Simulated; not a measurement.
One group Y is varied and pulled off as a radical: football cage [(HSn)11(YSn)O14(OH)6]2+, five-coordinate site. Isolated molecules, 0 K electronic values unless said otherwise. Each species was relaxed from one start; no search for lower structures was made at this level. In the def2 sets, heavy atoms carry core potentials. Strings in code marks are SMILES.

The numbers are results of PBE-D3(BJ)/def2-SVP, not measurements.

| species | LUMO (eV) | vertical electron affinity (Delta-SCF) (eV) | HOMO–LUMO gap (eV) |
|---|---|---|---|
| group removed as a radical | – | – | – |
| Y = ethyl | -8.19 | 6.74 | 3.69 |
| Y = phenyl (football cage [(HSn)11(phenylSn)O14(OH)6]2+, five-coordinate site) | -8.13 | [?] | [?] |
| Y = 2,2,2-trifluoroethyl | [?] | 6.86 | 3.79 |
| Y = cyclopentyl (football cage [(HSn)11(cyclopentylSn)O14(OH)6]2+, five-coordinate site) | -8.12 | 6.69 | 3.51 |
| Y = methyl (football cage [(HSn)11(methylSn)O14(OH)6]2+, five-coordinate site) | -8.23 | 6.77 | 3.81 |

Task: Some entries are withheld; supply them.

Result: 
- Y = phenyl (football cage [(HSn)11(phenylSn)O14(OH)6]2+, five-coordinate site), vertical electron affinity (Delta-SCF) (eV): 6.70
- Y = phenyl (football cage [(HSn)11(phenylSn)O14(OH)6]2+, five-coordinate site), HOMO–LUMO gap (eV): 2.68
- Y = 2,2,2-trifluoroethyl, LUMO (eV): -8.32
